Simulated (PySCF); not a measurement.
# CBr$_{3}$, SMILES `Br[C](Br)Br` (charge 0, multiplicity 2)

All values below come from B3LYP-D3(BJ)/def2-TZVP (PySCF).

```json
{
 "highest_occupied_spin_orbital": "-6.22 eV",
 "dipole_moment": "0.20 D",
 "total_energy": "-7760.6122 Ha",
 "cost": "about 6 core-minutes (a rough figure)"
}
```

Bonded distances (Å): Br1–C2 1.883, C2–Br3 1.883, C2–Br4 1.883. Bond angles (°): Br1–C2–Br3 117.3, Br1–C2–Br4 117.3, Br3–C2–Br4 117.3.
Charge 0, spin multiplicity 2.
